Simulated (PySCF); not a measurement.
An unknown gives this computed stick spectrum. The calculation used PySCF 2.14.0, density-fitted response routines, TDDFT PBE0/def2-SVPD, vertical, gas phase, core orbitals frozen in the response. Geometries: GFN2-xTB, one conformer each.

```
state  λ (nm)       f
   S1   246.5   0.198
   S2   202.3  0.0010
   S3   188.3   0.031
   S4   185.5  0.0097
   S5   181.1   0.018
   S6   175.5  0.0054
   S7   174.8   0.012
   S8   171.6   0.045
```

Problem. Which candidate is it? All have the formula C7H9F.
A. `F[C@@H]1C=CC=CCC1`
B. `FCC1=CC[C@@H]2C[C@H]12`
C. `C=C(C)[C@@H]1[C@H]2[C@@H](F)[C@@H]12`
D. `CC1=C(F)[C@@H]2C[C@@H]2C1`
E. `C1C(CC=C)(C=1)CF`

Solution. A. Its S1, at 5.03 eV, is the lowest among the candidates; the nearest of the others has S1 at 5.81 eV. S1 is HOMO→LUMO (97%). Löwdin shares by element: HOMO carbon 79% or more (atoms not listed hold the other 21%); LUMO carbon 74% or more (atoms not listed hold the other 26%). At the same level the other candidates give, for their lowest levels:
- `C=C(C)[C@@H]1[C@H]2[C@@H](F)[C@@H]12`: 188 nm (f 0.266); 183 nm (f 0.013); 180 nm (f 0.004); 173 nm (f 0.011); 164 nm (f 0.006); T1 4.13 eV; HOMO -7.10, LUMO 0.04 eV
- `C=CCC1(CF)C=C1`: 213 nm (f 0.014); 201 nm (f 0.017); 188 nm (f 0.014); 184 nm (f 0.158); 175 nm (f 0.010); T1 4.04 eV; HOMO -7.23, LUMO -0.41 eV
- `CC1=C(F)[C@@H]2C[C@@H]2C1`: 206 nm (f 0.005); 195 nm (f 0.193); 194 nm (f 0.006); 183 nm (f 0.008); 175 nm (f 0.034); T1 4.19 eV; HOMO -6.39, LUMO 0.66 eV
- `FCC1=CC[C@@H]2C[C@H]12`: 195 nm (f 0.140); 194 nm (f 0.017); 181 nm (f 0.000); 178 nm (f 0.012); 174 nm (f 0.010); T1 4.12 eV; HOMO -6.66, LUMO 0.39 eV
Triplets come from the Tamm–Dancoff approximation.

Run times: 5 timed runs behind this (TDDFT PBE0/def2-SVPD; inputs of 17 atoms) took 48 to 83 s of wall time each (median 56 s), on one thread of various Arm Neoverse and Intel Xeon processors (where recorded). Some hosts were shared with other jobs.
